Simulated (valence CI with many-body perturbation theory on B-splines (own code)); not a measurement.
**E1 line list for Cn29+**

Method: relativistic CI+MBPT: five valence electrons over a frozen Dirac-Fock core [Xe] 4f14 5d10, a basis of 7 s, 7 p, 7 d, 7 f, 4 g, 2 h functions for each j, with the one-electron correlation potential Σ1 (screened to all orders), the two-electron term Σ2, the three-electron term Σ3, Breit, model QED; selected single and double excitations, second order for the rest, scaled by the run's own slope (own B-spline code, finite nucleus).

The last digits are not significant, and no measured levels were compared; by estimate large intervals hold to a few tenths of a per cent, small ones and those within an open d or f shell to about a per cent. Among the levels kept, up to 890 cm⁻¹ of a level comes from second order outside the variational space, and about a tenth of that is noise between levels of different J, which matters for small intervals. The start configuration was taken from a lighter ion of the sequence.

Lines 201 to 250 of 523 in falling wavelength, among levels below 215520 cm⁻¹, chosen from the strongest by gf and those to the six lowest levels. Wavelengths and rates use the calculated energies. Electric multipoles are in the length gauge, E1 and E2 with the static RPA response of the core. Weak lines are less certain than strong ones. Lines between different terms over intervals too small for the method are left out, as are lines whose strength nearly cancels. Where a level lies close to another of its J and parity, the split of strength between their lines is uncertain. The highest levels of a list are the least certain.

Levels are named by their leading jj configuration (3d3/2^4 stands for four electrons in 3d with j = 3/2), which in mixed levels can hold well under half, so a name can repeat and another be missing. Letters in brackets count levels of one name in rising energy.

```tsv
λ vac (Å)	Upper	Lower	A (s⁻¹)	S (a.u.) with core polarisation	S without
1602	(5f5/2 5f7/2^3 6s) J=15/2	(5f5/2^3 5f7/2^2) J=13/2 [c]	4.69e+03	1.52e-04	2.23e-04
1599	(5f5/2^2 5f7/2 6s^2) J=3/2 [b]	(5f5/2^3 5f7/2 6s) J=5/2 [c]	1.05e+04	8.47e-05	1.23e-04
1588	(5f5/2^2 5f7/2 6s^2) J=5/2 [b]	(5f5/2^3 5f7/2 6s) J=5/2 [d]	7.86e+03	9.33e-05	1.36e-04
1585	(5f5/2^2 5f7/2^2 6s) J=13/2 [e]	(5f5/2^3 5f7/2^2) J=15/2 [a]	3.19e+03	8.78e-05	1.30e-04
1583	(5f5/2^2 5f7/2^2 6s) J=3/2 [e]	(5f5/2^3 5f7/2^2) J=3/2 [b]	1.19e+04	9.35e-05	1.38e-04
1582	(5f5/2^2 5f7/2^2 6s) J=9/2 [g]	(5f5/2^3 5f7/2^2) J=7/2 [b]	7.58e+03	1.48e-04	2.14e-04
1582	(5f5/2^2 5f7/2^2 6s) J=13/2 [f]	(5f5/2^2 5f7/2 6s^2) J=11/2 [a]	5.02e+03	1.37e-04	2.03e-04
1580	(5f5/2^2 5f7/2^2 6s) J=11/2 [f]	(5f5/2^2 5f7/2 6s^2) J=11/2 [a]	7.42e+03	1.73e-04	2.58e-04
1576	(5f5/2^2 5f7/2^3) J=15/2 [c]	(5f5/2^3 5f7/2 6s) J=13/2 [c]	2.29e+03	7.09e-05	1.05e-04
1573	(5f5/2^2 5f7/2^2 6s) J=13/2 [e]	(5f5/2^3 5f7/2^2) J=11/2 [a]	3.54e+03	9.53e-05	1.39e-04
1572	(5f5/2^3 5f7/2 6s) J=13/2 [c]	(5f5/2^4 5f7/2) J=13/2	2.86e+03	7.67e-05	1.13e-04
1570	(5f5/2^3 5f7/2^2) J=9/2 [f]	(5f5/2^3 5f7/2 6s) J=9/2 [c]	8.06e+03	1.54e-04	2.28e-04
1567	(5f5/2^2 5f7/2 6s^2) J=11/2 [b]	(5f5/2^3 5f7/2 6s) J=11/2 [c]	2.49e+04	5.68e-04	8.36e-04
1562	(5f5/2^2 5f7/2 6s^2) J=9/2 [b]	(5f5/2^3 5f7/2 6s) J=9/2 [d]	1.95e+04	3.66e-04	5.42e-04
1543	(5f5/2^3 5f7/2 6s) J=5/2 [f]	(5f5/2^4 5f7/2) J=5/2 [b]	1.95e+04	2.12e-04	3.11e-04
1542	(5f5/2^2 5f7/2^2 6s) J=9/2 [d]	(5f5/2^3 5f7/2^2) J=9/2 [a]	4.89e+03	8.84e-05	1.29e-04
1535	(5f5/2^2 5f7/2 6s^2) J=15/2	(5f5/2^3 5f7/2 6s) J=17/2	1.09e+04	3.11e-04	4.59e-04
1535	(5f5/2^2 5f7/2 6s^2) J=3/2 [a]	(5f5/2^3 5f7/2 6s) J=5/2 [a]	1.06e+04	7.58e-05	1.12e-04
1533	(5f5/2^2 5f7/2^2 6s) J=9/2 [h]	(5f5/2^3 5f7/2^2) J=9/2 [b]	4.53e+03	8.05e-05	1.18e-04
1528	(5f5/2^2 5f7/2^2 6s) J=9/2 [e]	(5f5/2^3 5f7/2^2) J=9/2 [a]	1.84e+04	3.23e-04	4.72e-04
1518	(5f5/2^2 5f7/2^2 6s) J=7/2 [h]	(5f5/2^3 5f7/2^2) J=5/2 [b]	8.10e+03	1.12e-04	1.65e-04
1512	(5f5/2^2 5f7/2^2 6s) J=7/2 [f]	(5f5/2^3 5f7/2^2) J=7/2 [a]	2.07e+04	2.82e-04	4.15e-04
1511	(5f5/2^2 5f7/2 6s^2) J=5/2 [a]	(5f5/2^3 5f7/2 6s) J=5/2 [a]	8.40e+03	8.58e-05	1.27e-04
1502	(5f5/2^2 5f7/2 6s^2) J=9/2 [b]	(5f5/2^3 5f7/2 6s) J=9/2 [c]	4.90e+03	8.19e-05	1.23e-04
1501	(5f5/2^2 5f7/2^2 6s) J=15/2 [f]	(5f5/2^3 5f7/2^2) J=13/2 [c]	1.03e+04	2.76e-04	4.00e-04
1498	(5f5/2^2 5f7/2^2 6s) J=13/2 [g]	(5f5/2^3 5f7/2^2) J=13/2 [c]	2.85e+04	6.61e-04	9.77e-04
1497	(5f5/2^3 5f7/2 6s) J=13/2 [c]	(5f5/2^4 5f7/2) J=11/2 [a]	1.77e+04	4.10e-04	5.96e-04
1493	(5f5/2^3 6s^2) J=5/2	(5f5/2^4 6s) J=5/2	3.26e+03	3.22e-05	4.99e-05
1484	(5f5/2^2 5f7/2^2 6s) J=9/2 [h]	(5f5/2^3 5f7/2^2) J=7/2 [b]	7.32e+03	1.18e-04	1.73e-04
1480	(5f5/2^3 5f7/2 6s) J=9/2 [c]	(5f5/2^4 5f7/2) J=7/2 [a]	1.18e+03	1.89e-05	2.83e-05
1476	(5f5/2^3 5f7/2^2) J=5/2 [c]	(5f5/2^3 5f7/2 6s) J=7/2 [a]	1.23e+04	1.17e-04	1.73e-04
1471	(5f5/2^2 5f7/2 6s^2) J=1/2	(5f5/2^3 5f7/2 6s) J=3/2 [b]	2.98e+04	9.35e-05	1.36e-04
1467	(5f5/2^2 5f7/2^3) J=13/2 [b]	(5f5/2^2 5f7/2^2 6s) J=11/2 [a]	5.17e+03	1.13e-04	1.67e-04
1467	(5f5/2^3 5f7/2^2) J=13/2 [f]	(5f5/2^3 5f7/2 6s) J=11/2 [d]	4.75e+03	1.04e-04	1.55e-04
1465	(5f5/2^2 5f7/2^2 6s) J=15/2 [f]	(5f5/2^3 5f7/2^2) J=13/2 [b]	3.74e+03	9.29e-05	1.39e-04
1454	(5f5/2^3 5f7/2^2) J=9/2 [c]	(5f5/2^3 5f7/2 6s) J=9/2 [a]	4.45e+03	6.76e-05	9.90e-05
1447	(5f5/2^4 5f7/2) J=3/2 [b]	(5f5/2^4 6s) J=3/2	1.43e+03	8.55e-06	1.30e-05
1444	(5f5/2^2 5f7/2^2 6s) J=13/2 [f]	(5f5/2^3 5f7/2^2) J=11/2 [a]	3.25e+03	6.76e-05	9.93e-05
1439	(5f5/2^3 5f7/2 6s) J=3/2 [e]	(5f5/2^3 6s^2) J=3/2	3.22e+04	1.89e-04	2.77e-04
1438	(5f5/2^3 5f7/2^2) J=9/2 [d]	(5f5/2^3 5f7/2 6s) J=7/2 [a]	5.23e+03	7.68e-05	1.14e-04
1432	(5f5/2^2 5f7/2^2 6s) J=5/2 [h]	(5f5/2^4 5f7/2) J=7/2 [c]	1.19e+04	1.04e-04	1.53e-04
1431	(5f5/2^3 5f7/2 6s) J=5/2 [f]	(5f5/2^3 6s^2) J=3/2	1.26e+04	1.09e-04	1.60e-04
1426	(5f5/2^3 5f7/2 6s) J=9/2 [d]	(5f5/2^4 5f7/2) J=7/2 [a]	2.08e+03	2.98e-05	4.43e-05
1411	(5f5/2^2 5f7/2^2 6s) J=7/2 [e]	(5f5/2^3 5f7/2^2) J=9/2 [a]	2.33e+04	2.58e-04	3.79e-04
1398	(5f5/2^2 5f7/2^2 6s) J=5/2 [d]	(5f5/2^3 6s^2) J=5/2	2.12e+04	1.71e-04	2.53e-04
1395	(5f5/2^2 5f7/2 6s^2) J=7/2 [a]	(5f5/2^3 5f7/2 6s) J=7/2 [a]	3.67e+04	3.93e-04	5.81e-04
1392	(5f5/2^3 6s^2) J=5/2	(5f5/2^4 6s) J=3/2	2.56e+04	2.04e-04	2.98e-04
1392	(5f5/2^3 5f7/2^2) J=7/2 [f]	(5f5/2^3 5f7/2 6s) J=5/2 [d]	4.34e+04	4.62e-04	6.73e-04
1391	(5f5/2^2 5f7/2 6s^2) J=11/2 [b]	(5f5/2^3 5f7/2 6s) J=13/2 [b]	4.95e+03	7.90e-05	1.17e-04
1389	(5f5/2^2 5f7/2 6s^2) J=7/2 [b]	(5f5/2^3 5f7/2 6s) J=7/2 [b]	6.67e+03	7.06e-05	1.06e-04
```

Time and hardware: the run behind this needed 22 min of wall time on one thread of Intel Xeon at 2.3 GHz. The host was shared, so the time is rough.
